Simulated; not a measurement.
An input meant for GeCl(vinyl)3 (C₆H₉ClGe) (charge 0, singlet).

```yaml
crystal:
  periodic: [false, false, false]
  atoms:
    - {symbol: Ge, position_ang: [-0.000188, -0.003046, -0.006313]}
    - {symbol: Cl, position_ang: [0.021097, 0.009331, 2.191550]}
    - {symbol: C, position_ang: [1.834134, -0.290147, -0.593933]}
    - {symbol: C, position_ang: [2.870947, -0.436640, 0.236738]}
    - {symbol: H, position_ang: [2.002508, -0.330825, -1.678649]}
    - {symbol: H, position_ang: [2.743582, -0.401400, 1.323909]}
    - {symbol: H, position_ang: [3.889757, -0.597227, -0.134273]}
    - {symbol: C, position_ang: [-0.679672, 1.729483, -0.580206]}
    - {symbol: C, position_ang: [-1.040649, 2.705918, 0.258064]}
    - {symbol: H, position_ang: [-0.762058, 1.891049, -1.663574]}
    - {symbol: H, position_ang: [-0.973412, 2.582702, 1.344198]}
    - {symbol: H, position_ang: [-1.418527, 3.668471, -0.105375]}
    - {symbol: C, position_ang: [-1.171642, -1.457258, -0.558866]}
    - {symbol: C, position_ang: [-1.824260, -2.255832, 0.291315]}
    - {symbol: H, position_ang: [-1.287367, -1.611789, -1.640243]}
    - {symbol: H, position_ang: [-1.731945, -2.135801, 1.375999]}
    - {symbol: H, position_ang: [-2.472295, -3.066990, -0.060350]}
basis:
  gaussian: {orbitals: def2-mTZVP}
magnetization: {spin_polarized: true, initial_magnetization: 1}
hamiltonian: {xc: {name: r2SCAN0}, dispersion: d4}
scf: {lower_state_search: off}
output: {forces: true}
```

```sh
$ dft run in.yaml --threads 4 --pin off --events-out ev --progress --plain --max-ram 4787MiB
```

Output, abridged:

```
Error: a molecule whose nuclei and cores have a total charge of 94 cannot have a net charge of 0 together with 1 unpaired electrons
```

Problem. What is wrong with this run?

Solution. The number of unpaired electrons doesn't fit the electron count. The input was rejected before any iteration.

Run time: the calculation behind this (17 atoms in its input) lasted 0.05 s of wall time on 4 threads of Intel Xeon at 2.5 GHz. The host was shared, and the program was a development build.
